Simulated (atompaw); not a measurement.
**Building the PAW (atompaw) potential for phosphorus (P) (PBE, scalar-relativistic).**

The input file (atompaw 4.2.0.5):

```
P 15
GGA-PBE scalarrelativistic loggrid 1500 logderivrange -3 5 201
3 3 0 0 0 0
3 1 3
0 0 0
c
c
v
c
v
2
1.45 1.10 1.05 1.30
y
3.15
n
y
-0.05
n
y
0.1
y
0.8
n
custom rrkj gramschmidtortho sinc
bessel
0.65
1.45
1.45
1.45
1.15
1.15
PWSCFOUT
UPFDX 0.0125d0 UPFXMIN -7.d0 UPFZMESH 15.d0
END
```

Command:

```bash
atompaw < P.input > P.log
```

Resulting log (summary file):

```
[... start of the log left out ...]
   Valence                  :      -55.14064072563057

 PAW parameters:
       lmax =            2
         rc =    1.4513660152812233
        irc =          996
   rc_shape =    1.1073085230106281
    rc_vloc =    1.0556754260300922
    rc_core =    1.3087263858286604
   Vloc: truncated form - Vps(r)=A.sin(qr)/r for r<rc
   Projector type: RRKJ pseudization + Gram-Schmidt ortho.
   Sinc^2 compensation charge shape zeroed at   1.1073E+00

 Number of basis functions     6
 No.   n  nodes  l      Energy         Cp coeff         Occ
  1    3    2    0   -0.1026728E+01  0.1000000E+01  0.2000000E+01
  2  999    3    0    0.3150000E+01  0.1021089E+01  0.0000000E+00
  3    3    1    1   -0.4047436E+00  0.1000000E+01  0.3000000E+01
  4  999    2    1   -0.5000000E-01  0.3453213E-03  0.0000000E+00
  5  999    0    2    0.1000000E+00  0.1000000E+01  0.0000000E+00
  6  999    1    2    0.8000000E+00 -0.5946699E-03  0.0000000E+00

 Eigenvalues of overlap operator (in the basis of projectors):
    1       -6.81304109E-01
    2        1.79947582E+00
    3        2.32838762E+00
    4        3.09764450E+00
    5        1.03629551E+01
    6        4.32810997E+01

The overlap operator has at least one negative eigenvalue!
It might be not positive definite...
Program is stopping.
This probably means that your projectors are too similar
or that your PAW basis is incomplete.
Advice: try to change your input parameters (f.i. : reference energies).
```

The run stopped because the overlap operator built from these waves and projectors is not positive definite.

The run took about 1.6 s on one core of a shared host (Intel(R) Xeon(R) Platinum 8375C CPU @ 2.90GHz, 128 threads, 992 GiB, load 49).
